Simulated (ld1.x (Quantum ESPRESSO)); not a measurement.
PBE TM dataset for Ac (Z = 89), scalar-relativistic all-electron reference.

```json
{
  "Element": "actinium",
  "Generator": "ld1.x (Quantum ESPRESSO) 7.5",
  "Type": "norm-conserving Troullier–Martins (Kleinman–Bylander form)",
  "Functional": "PBE",
  "Relativity": "scalar-relativistic",
  "Frozen core": "[Rn]",
  "Valence charge": "3",
  "Reference configuration": "6d1.5 7s1.5 7p0",
  "Partial waves": "7s (bound): rc 3.10 bohr; 7p (bound, empty): rc 4.15 bohr; 6d (bound): rc 2.70 bohr; 5f channel at 0.45 Ry: rc 4.05 bohr",
  "Local potential": "all-electron potential smoothed inside 3.00 bohr (lloc = -1)",
  "Core correction": "a·sin(br)/r model core inside 2.25 bohr"
}
```

All-electron outer shells of the reference configuration (PBE, scalar-relativistic, ld1.x):

| shell | level (eV) | outermost node (bohr) | outermost maximum (bohr) |
| --- | --- | --- | --- |
| 6s | -40.16 | 0.84 | 1.45 |
| 6p | -19.74 | 0.95 | 1.75 |
| 7s | -3.78 | 1.90 | 3.76 |
| 6d | -2.03 | 1.17 | 2.68 |
| 7p | -1.12 | 2.41 | 5.33 |

(1) Estimate the cutoffs (Ry, on a coarse ladder) from which the occupation-weighted sum of valence levels, in a spherical-Bessel basis at the reference potential, stays within 10 and 1 mRy of its value at 400 Ry.

(2) What does a ghost test show?

(3) Which valence shell sets the plane-wave cutoff?

Results:

(1) 8 Ry and 15 Ry.

(2) Ghost states, extra bound levels that the all-electron valence spectrum of the same l lacks: s at -25.0 eV, f at -13.7 eV, p at -7.0 eV. A true bound ghost makes a file unfit for plane-wave use.

(3) 7s: its level needs 12 Ry to come within 1 mRy, against 8 Ry for 6d.

Its largest configuration-test error is -92 meV (6d1 7s0 7p0). 1 of 7 tests not solved or not reliable. Not counted: 6d1 7s0 7p1 (solver errors, printed error -2.0 eV).

Run time: the calculation behind this took 3.3 s of wall time on one thread (processor not recorded).
